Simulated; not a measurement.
Geometry optimisation, DFT PBE, scalar-relativistic, plane waves, PAW.

Input file:

```yaml
crystal:
  lattice:
    - [5.02, 0.0, 0.0]
    - [2.51, 4.347448, 0.0]
    - [0.0, 0.0, 17.07122]
  atoms:
    - { symbol: Co, position: [0.0, 0.0, 0.0585781], spin: 1.8 }
    - { symbol: Co, position: [0.5, 0.0, 0.0585781], spin: 1.8 }
    - { symbol: Co, position: [0.0, 0.5, 0.0585781], spin: 1.8 }
    - { symbol: Co, position: [0.5, 0.5, 0.0585781], spin: 1.8 }
    - { symbol: Co, position: [-0.1666667, 0.3333333, 0.1778203], spin: 1.8 }
    - { symbol: Co, position: [0.3333333, 0.3333333, 0.1778203], spin: 1.8 }
    - { symbol: Co, position: [-0.1666667, 0.8333333, 0.1778203], spin: 1.8 }
    - { symbol: Co, position: [0.3333333, 0.8333333, 0.1778203], spin: 1.8 }
    - { symbol: Co, position: [0.0, 0.0, 0.2970625], spin: 1.8 }
    - { symbol: Co, position: [0.5, 0.0, 0.2970625], spin: 1.8 }
    - { symbol: Co, position: [0.0, 0.5, 0.2970625], spin: 1.8 }
    - { symbol: Co, position: [0.5, 0.5, 0.2970625], spin: 1.8 }
    - { symbol: O, position: [0.227222, 0.7538796, 0.4019174], spin: 1.0 }
    - { symbol: O, position: [0.3987141, 0.4511437, 0.4048463] }
magnetization:
  spin_polarized: true
basis:
  ecutwfc: 420.0
kpoints:
  mp_grid: { grid: [3, 3, 1] }
hamiltonian:
  xc: pbe
scf:
  occupations: { method: fermi_dirac, width: 0.05 }
  lower_state_search: "off"
relax:
  f_tol: 0.08
  max_steps: 25
  adjacent_minimum: "off"
  constraints: [{ sites: [0, 1, 2, 3] }]
```

Command:

```bash
$ dft run input.yaml --threads 4 --pin off --max-ram 10240MiB --backend cpu --events-out ev --progress --plain --runs-dir out
```

**Question.** Where does it end, and by what steps?

**Answer.** The run converged. No Hubbard correction was used and the magnetic state wasn't searched. Limits of this set-up: coarse k mesh, thin slab, slab without dipole correction, no dispersion correction for a molecule that may bind weakly. After 11 steps the energy has fallen by 3.961 eV; O14 moved furthest, 1.16 Å. Parted: O13–O14 (1.32 → 2.51 Å). Joined: Co10–O13 (2.88 → 1.82 Å), Co10–O14 (2.76 → 1.82 Å), Co11–O14 (2.64 → 1.85 Å).

```
step  energy less start (eV)  largest force component (eV/Å)  accepted
   0                  0.0000                           2.506       yes
   1                 -0.2229                           1.829       yes
   2                 -0.5726                           0.872       yes
   3                 -0.8221                           0.818       yes
   4                 -1.0376                           0.474       yes
   5                 -1.1401                           1.484       yes
   6                 -1.5799                           2.314       yes
   7                 -2.4591                           2.376       yes
   8                 -3.3041                           1.913       yes
   9                 -3.8063                           1.242       yes
  10                 -3.9521                           0.174       yes
  11                 -3.9613                           0.024       yes
```

```xyz
14
Lattice="5.0200 0.0000 0.0000 2.5100 4.3474 0.0000 0.0000 0.0000 17.0712" Properties=species:S:1:pos:R:3
Co 0.000 0.000 1.000
Co 2.510 0.000 1.000
Co 1.255 2.174 1.000
Co 3.765 2.174 1.000
Co 0.004 1.444 2.961
Co 2.522 1.442 2.951
Co 1.259 3.617 2.960
Co 3.776 3.615 2.951
Co -0.058 0.030 4.970
Co 2.535 -0.018 5.053
Co 1.196 2.204 4.971
Co 3.789 2.157 5.055
O 3.721 3.646 6.096
O 2.465 1.472 6.094
```

Whether the end is a true minimum wasn't checked by a vibrational analysis.

Run time: 2.5 min on 4 threads of Intel(R) Xeon(R) Platinum 8488C (Sapphire Rapids) (shared host), peak memory 1.5 GiB.
